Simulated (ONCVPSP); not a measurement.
**An all-electron radial function and its pseudo partner (Th (Z = 90))**

Columns: radius, all-electron u(r) and pseudo u(r) of the 6s shell (level -45.89 eV) of thorium in the configuration [Xe] 4f14 5d10 6s2 6p6 6d2 7s2; PBE, scalar-relativistic, ONCV scheme, ONCVPSP 4.0.1.

```
r (bohr)  all-electron  pseudo
   0.165       -0.0223  0.0934
   0.330        0.1956  0.1947
   0.495       -0.4744  0.3119
   0.660       -0.4398  0.4469
   0.825        0.0347  0.5889
   0.990        0.5150  0.7184
   1.155        0.8278  0.8186
   1.320        0.9649  0.8797
   1.485        0.9726  0.8947
   1.650        0.9017  0.8590
   1.815        0.7921  0.7773
   1.980        0.6702  0.6674
   2.145        0.5520  0.5518
   2.310        0.4457  0.4456
   2.475        0.3545  0.3544
   2.640        0.2787  0.2787
   2.805        0.2172  0.2172
   2.970        0.1681  0.1680
   3.135        0.1293  0.1293
   3.300        0.0990  0.0990
   3.465        0.0756  0.0756
   3.630        0.0575  0.0575
   3.795        0.0436  0.0436
   3.960        0.0330  0.0330
   4.125        0.0249  0.0249
   4.290        0.0188  0.0188
```

Question: How many radial nodes do the two functions have?

Answer: The all-electron 6s function has n − l − 1 = 5 (the table is too coarse to show those close to the nucleus); the pseudo-wave has 0, since the states of the same l below it are removed with the core.

Question: At about which radius was the pseudo-wave matched?

Answer: 2.40 bohr. The columns agree to 0.0005 from 2.15 bohr on; several derivatives are matched, so the curves merge somewhat inside the radius.

Question: Is the pseudo-wave norm-conserving?

Answer: Yes: the ONCV scheme keeps the norm inside the radius equal to the all-electron one, which fixes the energy derivative of the logarithmic derivative at the level.

Run time: the ONCVPSP run behind this took 11 s of wall time on one thread (processor not recorded). Launch command: `oncvpsp.x < Th.dat > Th.out`.
